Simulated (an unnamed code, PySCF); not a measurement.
Al(F)(Cl)2(OH2) (AlCl2FH2O), SMILES O.[F][Al]([Cl])[Cl] (of its parts, which are bonded in the computed structure), neutral, multiplicity 1. Atoms are numbered in the order given.

```xyz
7

Al     0.2263    -0.1144    -0.1166
F      1.6988    -0.8972    -0.2789
Cl    -0.1785     0.7691     1.7706
Cl    -0.5813     0.7769    -1.8391
O     -0.7578    -1.7847     0.1992
H     -1.1452    -1.7864     1.0921
H     -0.1393    -2.5341     0.1432
```
Charge 0, spin multiplicity 1.

Geometry optimised at B3LYP-D3(BJ)/def2-SVP. The structure was generated by enumeration; whether it is a known compound was not checked.

Two levels are set side by side: PBE-D3(BJ)/def2-SVP (unnamed code) and B3LYP-D3(BJ)/def2-SVP (unnamed code). Each level has its own optimised geometry; the coordinates shown are those of the second. Frequencies come from the Hessian of PySCF at each geometry. Differences are taken from unrounded values.

```csv
quantity,B3LYP-D3(BJ),PBE-D3(BJ),PBE-D3(BJ) minus B3LYP-D3(BJ)
mean bond length (Å),1.635,1.645,0.011
bond Al1–F2 (Å),1.676,1.688,0.012
bond Al1–Cl3 (Å),2.123,2.133,0.010
bond Al1–Cl4 (Å),2.101,2.106,0.005
bond Al1–O5 (Å),1.964,1.981,0.017
bond O5–H6 (Å),0.973,0.983,0.010
bond O5–H7 (Å),0.973,0.982,0.009
highest harmonic wavenumber (cm⁻¹),3814,3694,-120
mean harmonic wavenumber (cm⁻¹),917,894,-23
zero-point energy (kcal/mol),19.66,19.18,-0.49
```

GGA bonds tend to be longer and softer than those of functionals with exact exchange. Differences between two approximate levels are no errors against the true value.
